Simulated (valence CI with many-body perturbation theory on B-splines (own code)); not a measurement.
# E1 transitions of At79+

Computed by valence CI with perturbative core correlation (CI+MBPT): four valence electrons over a frozen Dirac-Fock core [He], radial functions for each j: 11 s, 11 p, 10 d, 8 f, 5 g, 2 h, with the one-electron correlation potential Σ1 (screened to all orders), the two-electron term Σ2, the three-electron term Σ3, Breit, model QED; selected single and double excitations, second order for the rest, scaled by the run's own slope (own B-spline code, finite nucleus).

The last digits are not significant, and no measured levels were compared; by estimate large intervals hold to a few tenths of a per cent, small ones and those within an open d or f shell to about a per cent. Among the levels kept, up to 1100 cm⁻¹ of a level comes from second order outside the variational space, and about a tenth of that is noise between levels of different J, which matters for small intervals.

Lines 51 to 100 of 600 in falling wavelength, among levels below 170100 × 10³ cm⁻¹, chosen from the strongest by gf and those to the six lowest levels. Wavelengths and rates use the calculated energies. Electric multipoles are in the length gauge, E1 and E2 with the static RPA response of the core. Weak lines are less certain than strong ones. Lines between different terms over intervals too small for the method are left out, as are lines whose strength nearly cancels.

Levels are named by their leading jj configuration (3d3/2^4 stands for four electrons in 3d with j = 3/2), which in mixed levels can hold well under half, so a name can repeat and another be missing. Letters in brackets count levels of one name in rising energy.

```
λ vac (nm)                           Upper                           Lower   A (s⁻¹)  S (a.u.)
     3.456          (2s 2p1/2^2 3p3/2) J=2          (2s^2 2p1/2 3p3/2) J=1  7.49e+10  7.63e-03
     3.389          (2s 2p1/2^2 2p3/2) J=2          (2s^2 2p1/2 2p3/2) J=2  2.16e+10  2.08e-03
     3.389          (2s^2 2p1/2 4d3/2) J=1          (2s^2 2p1/2 4p1/2) J=0  7.26e+11  4.19e-02
     3.382       (2p1/2^2 2p3/2 3p3/2) J=3  (2s 2p1/2 2p3/2 3p3/2) J=2 [c]  7.60e+10  1.01e-02
     3.336          (2s 2p1/2^2 4d3/2) J=1          (2s 2p1/2^2 4p1/2) J=0  7.61e+11  4.18e-02
     3.333          (2s 2p1/2^2 4d3/2) J=1          (2s 2p1/2^2 4p1/2) J=1  3.88e+11  2.13e-02
     3.326          (2s^2 2p1/2 4d3/2) J=2          (2s^2 2p1/2 4p1/2) J=1  1.14e+12  1.04e-01
     3.315          (2s 2p1/2^2 4d3/2) J=2          (2s 2p1/2^2 4p1/2) J=1  1.02e+12  9.18e-02
     3.288          (2s 2p1/2^2 4p3/2) J=1             (2s 2p1/2^2 4s) J=0  9.39e+11  4.94e-02
     3.233          (2s 2p1/2^2 2p3/2) J=2          (2s^2 2p1/2 2p3/2) J=1  2.68e+10  2.24e-03
     3.222          (2s^2 2p1/2 4d3/2) J=1          (2s^2 2p1/2 4p1/2) J=1  4.60e+11  2.28e-02
     3.204          (2s^2 2p1/2 4p3/2) J=2             (2s^2 2p1/2 4s) J=1  1.50e+12  1.22e-01
     3.188          (2s^2 2p1/2 4p3/2) J=1             (2s^2 2p1/2 4s) J=1  5.37e+11  2.58e-02
     3.173          (2s^2 2p1/2 4p3/2) J=1             (2s^2 2p1/2 4s) J=0  1.01e+12  4.76e-02
     3.165          (2s 2p1/2^2 4p3/2) J=2             (2s 2p1/2^2 4s) J=1  1.30e+12  1.02e-01
     3.142          (2s 2p1/2^2 4p3/2) J=1             (2s 2p1/2^2 4s) J=1  5.19e+11  2.38e-02
     2.738      (2s 2p1/2 2p3/2^2) J=1 [a]              (2s^2 2p3/2^2) J=2  4.41e+10  1.34e-03
     2.697      (2s 2p1/2 2p3/2^2) J=2 [b]              (2s^2 2p3/2^2) J=2  3.45e+10  1.67e-03
     2.685       (2p1/2^2 2p3/2 3d3/2) J=3      (2s 2p1/2 2p3/2 3d3/2) J=4  1.03e+11  6.88e-03
     2.666       (2p1/2^2 2p3/2 3d5/2) J=4      (2s 2p1/2 2p3/2 3d5/2) J=5  1.04e+11  8.77e-03
     2.625          (2s 2p1/2^2 2p3/2) J=1          (2s^2 2p1/2 2p3/2) J=2  7.98e+10  2.14e-03
     2.530          (2s 2p1/2^2 2p3/2) J=1          (2s^2 2p1/2 2p3/2) J=1  1.75e+10  4.20e-04
     1.461  (2s 2p1/2 2p3/2 3p3/2) J=3 [b]     (2s 2p1/2 2p3/2 3s) J=2 [c]  4.46e+11  4.81e-03
     1.433  (2s 2p1/2 2p3/2 3d3/2) J=3 [b]  (2s 2p1/2 2p3/2 3p1/2) J=2 [b]  1.67e+12  1.70e-02
     1.428  (2s 2p1/2 2p3/2 3d3/2) J=2 [d]  (2s 2p1/2 2p3/2 3p1/2) J=1 [c]  2.26e+12  1.62e-02
     1.428  (2s 2p1/2 2p3/2 3d3/2) J=1 [d]  (2s 2p1/2 2p3/2 3p1/2) J=1 [c]  1.86e+12  8.02e-03
     1.422          (2s^2 2p1/2 3d3/2) J=1          (2s^2 2p1/2 3p1/2) J=0  2.22e+12  9.45e-03
     1.418  (2s 2p1/2 2p3/2 3d3/2) J=2 [b]  (2s 2p1/2 2p3/2 3p1/2) J=2 [b]  2.36e+12  1.66e-02
     1.410  (2s 2p1/2 2p3/2 3p3/2) J=2 [a]     (2s 2p1/2 2p3/2 3s) J=2 [b]  5.38e+11  3.72e-03
     1.409  (2s 2p1/2 2p3/2 3d3/2) J=0 [b]  (2s 2p1/2 2p3/2 3p1/2) J=1 [c]  2.29e+12  3.16e-03
     1.400  (2s 2p1/2 2p3/2 3d3/2) J=1 [b]  (2s 2p1/2 2p3/2 3p1/2) J=2 [b]  3.13e+12  1.27e-02
     1.389          (2s^2 2p3/2 3d3/2) J=2          (2s^2 2p3/2 3p1/2) J=2  1.75e+12  1.16e-02
     1.387          (2s^2 2p3/2 3d3/2) J=2          (2s^2 2p3/2 3p1/2) J=1  1.80e+12  1.19e-02
     1.386       (2p1/2^2 2p3/2 3d3/2) J=2       (2p1/2^2 2p3/2 3p1/2) J=2  1.78e+12  1.17e-02
     1.385  (2s 2p1/2 2p3/2 3d3/2) J=2 [a]  (2s 2p1/2 2p3/2 3p1/2) J=2 [a]  1.77e+12  1.16e-02
     1.385       (2p1/2^2 2p3/2 3d3/2) J=2       (2p1/2^2 2p3/2 3p1/2) J=1  1.83e+12  1.20e-02
     1.383          (2s 2p1/2^2 3d3/2) J=1          (2s 2p1/2^2 3p1/2) J=0  2.48e+12  9.70e-03
     1.380          (2s 2p1/2^2 3d3/2) J=1          (2s 2p1/2^2 3p1/2) J=1  1.29e+12  5.01e-03
     1.377  (2s 2p1/2 2p3/2 3d3/2) J=2 [c]  (2s 2p1/2 2p3/2 3p1/2) J=2 [c]  8.65e+11  5.57e-03
     1.375  (2s 2p1/2 2p3/2 3p3/2) J=1 [a]     (2s 2p1/2 2p3/2 3s) J=1 [a]  4.27e+12  1.65e-02
     1.375          (2s 2p1/2^2 3p3/2) J=1             (2s 2p1/2^2 3s) J=0  3.64e+12  1.40e-02
     1.375          (2s^2 2p3/2 3d3/2) J=3          (2s^2 2p3/2 3p1/2) J=2  3.68e+12  3.31e-02
     1.374          (2s^2 2p3/2 3d5/2) J=2     (2s 2p1/2 2p3/2 3s) J=2 [b]  5.05e+11  3.23e-03
     1.374  (2s 2p1/2 2p3/2 3d3/2) J=2 [c]  (2s 2p1/2 2p3/2 3p1/2) J=1 [b]  2.66e+12  1.70e-02
     1.373       (2p1/2^2 2p3/2 3d3/2) J=3       (2p1/2^2 2p3/2 3p1/2) J=2  3.73e+12  3.33e-02
     1.371          (2s 2p1/2^2 3d3/2) J=2          (2s 2p1/2^2 3p1/2) J=1  3.69e+12  2.34e-02
     1.371  (2s 2p1/2 2p3/2 3d3/2) J=3 [c]  (2s 2p1/2 2p3/2 3p1/2) J=2 [c]  3.72e+12  3.31e-02
     1.369       (2p1/2^2 2p3/2 3p3/2) J=1          (2p1/2^2 2p3/2 3s) J=1  4.25e+12  1.61e-02
     1.369  (2s 2p1/2 2p3/2 3d3/2) J=3 [a]  (2s 2p1/2 2p3/2 3p1/2) J=2 [a]  3.36e+12  2.97e-02
     1.368  (2s 2p1/2 2p3/2 3d3/2) J=2 [a]  (2s 2p1/2 2p3/2 3p1/2) J=1 [a]  1.86e+12  1.17e-02
```

The run behind this took 1.8 min (wall time) on one thread of Arm Neoverse V1. The host was shared with other jobs, which can slow a run.
